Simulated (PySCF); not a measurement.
Orbital picture of LiAt

TPSS at R = 2.488 Å; Li def2-SVPD, At def2-SVPD with ECP60; scalar-relativistic core potentials (PySCF 2.14). State: ¹Σ⁺ (singlet), closed shell. Only the outer orbitals are listed, counted within each symmetry, core potentials removing the inner ones.

```tsv
orbital	occ.	ε (eV)	on Li (%)	main shells (%)
5σ	2	-17.43	0	100 At s
6σ	2	-5.94	8	91 At p
3π	2	-5.12	3	97 At p
3π	2	-5.12	3	97 At p
7σ	0	-1.98	100	81 Li s, 20 Li p
4π	0	-0.45	104	104 Li p
4π	0	-0.45	104	104 Li p
```

Problem. Which are the highest filled and the lowest empty level, where do they sit, and how wide is the gap?

Solution. Highest filled 3π at -5.12 eV (in %: 97 At p); lowest empty 7σ at -1.98 eV (in %: 81 Li s, 20 Li p); the gap at TPSS is 3.14 eV.

```
bond order (Mayer)                               : 0.51
⟨S²⟩                                             : 0.000
charge on Li (Mulliken, basis-dependent)         : 0.73
charge on Li (Löwdin, basis-dependent)           : 0.40
dipole moment (positive dipole means Li(−)At(+)) : -7.00 D
```

Shares are Mulliken populations and can fall outside 0 to 100 %.

These are scalar-relativistic numbers at best; spin–orbit coupling would shift them, the dissociation energy most.
